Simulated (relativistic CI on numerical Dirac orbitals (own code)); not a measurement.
# Sg48+: sensitivity of the levels to the model

Base calculation: Dirac-Coulomb-Breit CI, separate exchange-only KLI orbitals for each configuration, a model potential for QED, unscaled Slater integrals.

Configuration list (outside the closed core [Ar] 3d10): 4s2 4p6 4d10 4f12, 4s2 4p6 4d9 4f13, 4s2 4p6 4d10 4f11 5s, 4s2 4p6 4d8 4f14, 4s2 4p6 4d10 4f10 5s2, 4s2 4p6 4d10 4f11 5p, 4s2 4p5 4d10 4f13, 4s2 4p6 4d10 4f10 5s 5p, 4s2 4p6 4d9 4f12 5s, 4s2 4p4 4d10 4f14, 4s 4p6 4d10 4f13, 4s2 4p6 4d8 4f13 5s, 4s2 4p6 4d10 4f11 5f, 4s2 4p6 4d10 4f11 6p, 4p6 4d10 4f14, 4s 4p6 4d9 4f14. Levels of other configurations are missing.

Variants: (1) QED terms removed; (2) configuration mixing switched off. Shifts of the energy above 4s2 4p6 4d10 4f12 3H_6, in eV, for the lowest level and the first level of each name with at least 55 % of one term (blank where a level changes its place among those of its configuration and J or its character, or is not in the variant):

| Level | Base | Δ(1) | Δ(2) |
| --- | --- | --- | --- |
| 4s2 4p6 4d10 4f12 3H_6 | 0.000 | 0.000 | 0.000 |
| 4s2 4p6 4d10 4f12 3F_4 | 1.891 | +0.001 | +0.220 |
| 4s2 4p6 4d10 4f12 3P_0 | 21.507 | -0.002 | +1.024 |
| 4s2 4p6 4d10 4f12 3H_5 | 26.949 | -0.091 | -0.013 |
| 4s2 4p6 4d10 4f12 3F_3 | 30.080 | -0.091 | +0.174 |
| 4s2 4p6 4d10 4f12 3P_2 | 36.720 | -0.091 | +0.372 |
| 4s2 4p6 4d10 4f12 1I_6 | 38.358 | -0.089 | +0.020 |
| 4s2 4p6 4d10 4f12 3P_1 | 41.244 | -0.091 | +0.505 |
| 4s2 4p6 4d10 4f12 3H_4 | 56.039 | -0.183 | +0.065 |
| 4s2 4p6 4d10 4f12 1S_0 | 78.108 | -0.179 | +1.177 |
| 4s2 4p6 4d10 4f11 5s 5I°_8 | 376.689 | -2.165 | +0.021 |
| 4s2 4p6 4d10 4f11 5s 3I°_7 | 379.459 | -2.164 | +0.021 |
| 4s2 4p6 4d10 4f11 5s 3D°_3 | 393.650 | -2.166 | +0.594 |
| 4s2 4p6 4d10 4f11 5s 5I°_7 | 403.860 | -2.256 | +0.018 |
| 4s2 4p6 4d10 4f11 5s 3K°_8 | 411.929 | -2.253 | +0.015 |
| 4s2 4p6 4d10 4f11 5s 3P°_0 | 417.106 | -2.255 | +0.531 |
| 4s2 4p6 4d10 4f11 5s 3I°_6 | 418.399 | -2.255 | +0.151 |
| 4s2 4p6 4d10 4f11 5s 3L°_9 | 419.764 | -2.255 | -0.066 |
| 4s2 4p6 4d10 4f11 5s 5D°_4 | 420.257 | -2.258 | +0.521 |

At this charge energies of transitions that change n are usually good to better than 1 %, and those within a shell (Δn = 0) to a few per cent.

Ionisation energy from the two ground configurations alone: base 2604.45 eV.

LS names give the leading component of a level, which can be under half, so a name can repeat, a term be missing and a line seem to break the LS rules.

Cost: 3 timed runs behind this took 3.9 to 4.5 s of wall time each, on one thread (processor not recorded).
